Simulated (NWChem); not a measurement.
```csv
,SMILES,formula,geometry optimised at
A,C#C/C=C/C#N,C5H3N,PBE-D3(BJ)/def2-SVP
B,[AgH]<-[OH2],AgH3O,PBE-D3(BJ)/def2-SVP
C,O=C1CC[C@@H]1F,C4H5FO,B3LYP/6-31G* (spherical d)
D,C=CC#CC,C5H6,PBE0/def2-SVP
```

Rank by dipole moment, lowest first, as NWChem gives it at LC-wPBE (HJS exchange hole, range parameter 0.4 per bohr)/def2-SVP; def2 core potentials past Kr. Flexible species stand in one conformer each, which need not be the lowest.

D (0.58 D), C (3.51 D), A (4.01 D), B (6.47 D)
